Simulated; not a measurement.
Relaxation of [Ga(Me)2]+ (multiplicity 1). Method: PBE/def2-TZVP, unrestricted.

Input:
```yaml
crystal:
  periodic: [false, false, false]
  atoms:
    - { symbol: Ga, position_ang: [-0.0199, 0.0257, -0.0129] }
    - { symbol: C, position_ang: [1.5824, 0.2085, -1.2946] }
    - { symbol: H, position_ang: [2.2649, -0.652, -1.1736] }
    - { symbol: H, position_ang: [2.1047, 1.1414, -1.0595] }
    - { symbol: H, position_ang: [1.1865, 0.247, -2.2926] }
    - { symbol: C, position_ang: [-1.5555, -0.2171, 1.3003] }
    - { symbol: H, position_ang: [-2.1139, -1.1467, 1.0214] }
    - { symbol: H, position_ang: [-2.2534, 0.6379, 1.1875] }
    - { symbol: H, position_ang: [-1.1958, -0.2447, 2.3241] }
basis:
  gaussian: { orbitals: def2-TZVP }
hamiltonian:
  xc: pbe
total_charge: 1
magnetization:
  spin_polarized: true
  initial_magnetization: 0
relax:
  f_tol: 0.004
  max_steps: 150
  escape_saddle: false
```

Output:

```
[...]
integrals: 0.06 GiB planned
992 factors; their error is unknown
mean field: 0.56 GiB planned
mean field evaluation 1: about -54501.5700 eV, gradient 8.4e1 eV
mean field evaluation 2: about -54422.3074 eV, gradient 1.3e2 eV
mean field evaluation 4: about -54531.7496 eV, gradient 1.7e1 eV
mean field evaluation 8: about -54532.5585 eV, gradient 6.1e-2 eV
mean field evaluation 16: about -54532.5241 eV, gradient 5.3e-5 eV
mean field -54532.52410778 eV, -2004.0332974883 hartree, gradient 5.3e-5 eV, S^2 0.000000; 0 other end points of the search recorded, 0 dependent functions left out
the calculation of the forces begins
reference -54532.52414717 eV, -2004.0332989362 hartree; 24, 24 occupied and 122, 122 virtual orbitals, 992 factors
relax step   1: F+E_penalty+E_count = -54532.52410778 eV  Δ(F+E_penalty+E_count) = +0.000e0 eV  max|allowed force component| = 1.361e0 eV/Å  Δτ_max = 0.0000 Å  (30 SCF iters, accepted)
these checks for a lower state are left out or cut short: starts, cluster_reference, orbital_swaps, neighbouring_geometries, increment
integrals: 0.06 GiB planned
992 factors; their error is unknown
mean field: 0.57 GiB planned
mean field -54532.71766842 eV, -2004.0404107109 hartree, gradient 2.3e-5 eV, S^2 0.000000; 0 other end points of the search recorded, 0 dependent functions left out
the calculation of the forces begins
reference -54532.71770747 eV, -2004.0404121459 hartree; 24, 24 occupied and 122, 122 virtual orbitals, 992 factors
relax step   2: F+E_penalty+E_count = -54532.71766842 eV  Δ(F+E_penalty+E_count) = -1.936e-1 eV  max|allowed force component| = 7.874e-1 eV/Å  Δτ_max = 0.1487 Å  (31 SCF iters, accepted)
these checks for a lower state are left out or cut short: starts, cluster_reference, orbital_swaps, neighbouring_geometries, increment
integrals: 0.06 GiB planned
992 factors; their error is unknown
mean field: 0.57 GiB planned
mean field -54532.74877374 eV, -2004.0415538103 hartree, gradient 2.2e-5 eV, S^2 0.000000; 0 other end points of the search recorded, 0 dependent functions left out
the calculation of the forces begins
reference -54532.74881254 eV, -2004.0415552362 hartree; 24, 24 occupied and 122, 122 virtual orbitals, 992 factors
relax step   3: F+E_penalty+E_count = -54532.74877374 eV  Δ(F+E_penalty+E_count) = -3.111e-2 eV  max|allowed force component| = 3.692e-1 eV/Å  Δτ_max = 0.0663 Å  (30 SCF iters, accepted)
these checks for a lower state are left out or cut short: starts, cluster_reference, orbital_swaps, neighbouring_geometries, increment
integrals: 0.06 GiB planned
992 factors; their error is unknown
mean field: 0.57 GiB planned
mean field evaluation 32: about -54532.7842 eV, gradient 1.4e0 eV
mean field -54532.75647612 eV, -2004.0418368676 hartree, gradient 2.6e-5 eV, S^2 0.000000; 0 other end points of the search recorded, 0 dependent functions left out
the calculation of the forces begins
reference -54532.75651499 eV, -2004.0418382961 hartree; 24, 24 occupied and 122, 122 virtual orbitals, 992 factors
relax step   4: F+E_penalty+E_count = -54532.75647612 eV  Δ(F+E_penalty+E_count) = -7.702e-3 eV  max|allowed force component| = 8.743e-3 eV/Å  Δτ_max = 0.0143 Å  (30 SCF iters, accepted)
these checks for a lower state are left out or cut short: starts, cluster_reference, orbital_swaps, neighbouring_geometries, increment
integrals: 0.06 GiB planned
992 factors; their error is unknown
mean field: 0.57 GiB planned
mean field -54532.75648540 eV, -2004.0418372084 hartree, gradient 1.8e-5 eV, S^2 0.000000; 0 other end points of the search recorded, 0 dependent functions left out
the calculation of the forces begins
reference -54532.75652427 eV, -2004.0418386370 hartree; 24, 24 occupied and 122, 122 virtual orbitals, 992 factors
relax step   5: F+E_penalty+E_count = -54532.75648540 eV  Δ(F+E_penalty+E_count) = -9.275e-6 eV  max|allowed force component| = 8.470e-3 eV/Å  Δτ_max = 0.0025 Å  (24 SCF iters, accepted)
these checks for a lower state are left out or cut short: starts, cluster_reference, orbital_swaps, neighbouring_geometries, increment
integrals: 0.06 GiB planned
992 factors; their error is unknown
mean field: 0.57 GiB planned
mean field -54532.75649361 eV, -2004.0418375103 hartree, gradient 2.1e-5 eV, S^2 0.000000; 0 other end points of the search recorded, 0 dependent functions left out
the calculation of the forces begins
reference -54532.75653248 eV, -2004.0418389388 hartree; 24, 24 occupied and 122, 122 virtual orbitals, 992 factors
relax step   6: F+E_penalty+E_count = -54532.75649361 eV  Δ(F+E_penalty+E_count) = -8.213e-6 eV  max|allowed force component| = 1.438e-4 eV/Å  Δτ_max = 0.0013 Å  (24 SCF iters, accepted)
integrals: 0.06 GiB planned
992 factors; their error is unknown
mean field: 0.57 GiB planned
mean field evaluation 64: about -54532.7565 eV, gradient 3.1e-3 eV
mean field -54532.75649361 eV, -2004.0418375103 hartree, gradient 2.1e-5 eV, S^2 0.000000; 1 other end points of the search recorded, 0 dependent functions left out
the calculation of the forces begins
reference -54532.75653248 eV, -2004.0418389388 hartree; 24, 24 occupied and 122, 122 virtual orbitals, 992 factors
Total energy: -54532.75653248 eV, -2004.0418389388 hartree
Atom 0 at    -0.000095     0.000163    -0.000071 Å, force     0.000144    -0.000019    -0.000087 eV/Å
Atom 1 at     1.477920     0.200068    -1.208836 Å, force    -0.000098     0.000053    -0.000045 eV/Å
Atom 2 at     2.159272    -0.654650    -1.089396 Å, force     0.000130    -0.000028    -0.000052 eV/Å
Atom 3 at     2.008786     1.134832    -0.977650 Å, force    -0.000035     0.000001     0.000021 eV/Å
Atom 4 at     1.098255     0.232544    -2.240268 Å, force    -0.000049    -0.000012     0.000119 eV/Å
Atom 5 at    -1.477942    -0.200026     1.208836 Å, force    -0.000090    -0.000079     0.000030 eV/Å
Atom 6 at    -2.018114    -1.126828     0.967358 Å, force    -0.000039     0.000099     0.000029 eV/Å
Atom 7 at    -2.151309     0.662533     1.101048 Å, force     0.000076    -0.000023    -0.000063 eV/Å
Atom 8 at    -1.096772    -0.248634     2.239078 Å, force    -0.000037     0.000008     0.000049 eV/Å
Dipole moment:    -0.000003     0.000001     0.000002 e Å
```

Vibrations at the relaxed geometry, end of the output:

```
Atom 0 at    -0.000095     0.000163    -0.000071 Å, force     0.000144    -0.000018    -0.000085 eV/Å
Atom 1 at     1.477920     0.200068    -1.208836 Å, force    -0.000098     0.000052    -0.000047 eV/Å
Atom 2 at     2.159272    -0.654650    -1.089396 Å, force     0.000130    -0.000027    -0.000051 eV/Å
Atom 3 at     2.008786     1.134832    -0.977650 Å, force    -0.000035     0.000000     0.000021 eV/Å
Atom 4 at     1.098255     0.232544    -2.240268 Å, force    -0.000050    -0.000012     0.000119 eV/Å
Atom 5 at    -1.477942    -0.200026     1.208837 Å, force    -0.000092    -0.000078     0.000028 eV/Å
Atom 6 at    -2.018114    -1.126828     0.967358 Å, force    -0.000040     0.000100     0.000029 eV/Å
Atom 7 at    -2.151308     0.662532     1.101048 Å, force     0.000076    -0.000024    -0.000065 eV/Å
Atom 8 at    -1.096772    -0.248634     2.239078 Å, force    -0.000036     0.000006     0.000052 eV/Å
Dipole moment:    -0.000003     0.000001     0.000002 e Å
Vibrations: -16.06 135.11 135.17 522.94 653.29 675.87 675.93 780.07 780.12 1191.48 1196.85 1369.07 1369.11 1374.20 1374.24 2974.64 2977.17 3074.16 3074.18 3074.49 3074.50 cm⁻¹, zero-point energy 1.889680 eV
```

Outcome: the intended bonds are there, in a shape that is linear; not proven a minimum (small imaginary modes left: 16i cm⁻¹). No other multiplicity that converged ends lower. <S²> = 0.00. Bonds are judged by distance (1.2 times the sum of covalent radii, 1.32 for bridging hydrogen, 1.5 where pieces are held stiffly; atoms across a flat four-ring of two O, N, S or halogen bridges, and doubly bridged s-block atoms, are not joined).
